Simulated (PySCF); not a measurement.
**How methods differ on the ionisation energy of Bk⁹³⁺**

Bk⁹³⁺ [He] 2s2 → Bk⁹⁴⁺ [He] 2s1 [2s1/2^1, M_J = 1/2], as a difference of total energies. All numbers are calculated (PySCF 2.14, the two-component X2C-1e Hamiltonian, in an uncontracted even-tempered set (16 s from 100 bohr⁻², ratio 2.4; 14 p from 130 bohr⁻², ratio 2.4; 5 d from 410 bohr⁻², ratio 2.6; 4 f from 610 bohr⁻², ratio 2.6)). Correlated levels: nothing frozen; the 26 highest virtual spinors dropped. "Screened" scales the spin-orbit matrix elements by Boettger's factors to mimic the two-electron term; Breit and QED terms are absent.

| method | ionisation energy (eV) |
| --- | --- |
| GMP2 (spin-free) | 37031.2 |
| GHF (screened spin-orbit) | 37027.7 |
| GMP2 (screened spin-orbit) | 37034.6 |

Question: How much does correlation contribute at GMP2 (screened spin-orbit)?

Answer: 37034.6 − (37027.7) = 6.9 eV, measured against GHF (screened spin-orbit).

For this ion Breit and QED terms and the two-electron picture change, all absent here, outweigh the correlation shift from GHF to GMP2.

For comparison: 37000 ± 400 eV (theoretical estimate listed by NIST; NIST Atomic Spectra Database, ionization energies).
